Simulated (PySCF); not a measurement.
Si(F)2(OH)(OSiH3) (F2H4O2Si2), SMILES O[Si](F)(F)O[SiH3]. Atoms are numbered in the order given.

```xyz
10

O      1.7550     1.1590     0.4183
Si     0.7617    -0.1219     0.1426
F      0.2944    -0.8256     1.5304
F      1.5322    -1.2778    -0.6918
O     -0.5525     0.3974    -0.6734
Si    -2.2297     0.4235    -0.4932
H      2.6410     0.9473     0.7588
H     -2.7598    -0.9793    -0.4067
H     -2.7888     1.1114    -1.7005
H     -2.6003     1.1781     0.7515
```

Geometry optimised at PBE-D3(BJ)/def2-SVP. The structure was generated by enumeration, and PubChem lists no compound with its InChIKey, so it may never have been made. Other conformers were not sampled.

All values below come from PBE/def2-TZVP (PySCF).

Atomic charges (e):

```csv
atom,Löwdin,meta-Löwdin,IAO
O1,-0.07,-0.71,-0.76
Si2,-0.29,1.66,1.78
F3,0.03,-0.48,-0.51
F4,0.03,-0.47,-0.51
O5,0.03,-0.79,-0.84
Si6,0.18,0.69,0.82
H7,0.19,0.36,0.38
H8,-0.04,-0.09,-0.12
H9,-0.03,-0.08,-0.11
H10,-0.04,-0.09,-0.12
```

Computed Mayer and Wiberg (Löwdin basis) orders of the bonds:
| bond | Mayer | Wiberg |
|---|---|---|
| O1–Si2 | 1.30 | 1.72 |
| Si2–F3 | 1.14 | 1.69 |
| Si2–F4 | 1.17 | 1.71 |
| Si2–O5 | 1.24 | 1.61 |
| O5–Si6 | 1.10 | 1.51 |
| O1–H7 | 0.87 | 1.00 |
| Si6–H8 | 0.94 | 0.97 |
| Si6–H9 | 0.94 | 0.97 |
| Si6–H10 | 0.93 | 0.97 |
